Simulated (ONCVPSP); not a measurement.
**What the settings do to the ONCV potential of francium**

Base potential:

- Element: francium (Fr)
- Generator: ONCVPSP 4.0.1
- Type: optimised norm-conserving Vanderbilt (ONCV)
- Functional: PBEsol
- Relativity: fully relativistic
- Frozen core: [Xe] 4f14 5d10
- Valence charge: 9
- Reference configuration: 6s2 6p6 7s1
- Partial waves: 6s+7s: rc 2.55 bohr, ncon 4, nbas 7, qcut 4.2 1/bohr, 3 projectors, debl 2.3 Ha; 6p: rc 3.55 bohr, ncon 3, nbas 7, qcut 4.8 1/bohr, 2 projectors, debl 2 Ha; d scattering state at 0.15 Ha: rc 3.00 bohr, ncon 4, nbas 8, qcut 3.5 1/bohr, 2 projectors, debl 2.1 Ha
- Local potential: polynomial inside 2.45 bohr (lpopt 5, dvloc0 0 Ha)
- Core correction: Teter function, fcfact 4, rcfact 1.35

Open shells are filled in proportion to 2j + 1.

Cutoffs, loose and tight: the cutoffs (Ha) at which the residual kinetic energy of the hardest occupied pseudo-wave falls to 1 and 0.1 mHa per electron. They do not see the model core or the augmentation charge, which bear on the density cutoff. Test errors are all-electron minus pseudo excitation energies from the reference, over the configurations 6s2 6p6 7s0; 6s2 6p6 7s0.5; 6s2 6p6 7s0 7p1; 6s1 6p6 7s1. A dash means not determined; rows that change the core or the reference have their own tests.

| change | outcome | cutoff, loose | cutoff, tight | bound ghosts | GHOST(+) flags above zero | largest test error (meV) |
| --- | --- | --- | --- | --- | --- | --- |
| base | generated | 6.8 Ha | 8.7 Ha | none | s | -55 |
| core correction Teter function, fcfact 2.3, rcfact 1.35 | generated | 6.8 Ha | 8.7 Ha | none | s | -47 |
| core correction Teter function, fcfact 3.3, rcfact 1.35 | generated | 6.8 Ha | 8.7 Ha | none | s | -52 |
| core correction Teter function, fcfact 4.3, rcfact 1.35 | generated | 6.8 Ha | 8.7 Ha | none | s | -56 |
| core correction Teter function, fcfact 5.3, rcfact 1.35 | generated | 6.8 Ha | 8.7 Ha | none | s | -59 |
| core correction Teter function, fcfact 6.5, rcfact 1.35 | generated | 6.8 Ha | 8.7 Ha | none | s | -63 |
| core correction Teter function, fcfact 7.5, rcfact 1.35 | generated | 6.8 Ha | 8.7 Ha | none | s | -65 |

(1) What comes out with this change to the base: core correction Teter function, fcfact 1.4, rcfact 1.35?

Results:

(1) outcome: generated; cutoff, loose: 6.8 Ha; cutoff, tight: 8.7 Ha; bound ghosts: none; GHOST(+) flags above zero: s; largest test error (meV): -41.

Reading the sweep of the fcfact (base included, trends over the rows without a ghost): The loose cutoff stays near 6.8 Ha. The median size of the test errors (rows with all tests solved) stays near 0.7 meV.

Cost: 8 timed runs behind this took 8.6 to 10 s of wall time each (median 9.5 s), on one thread (processor not recorded).
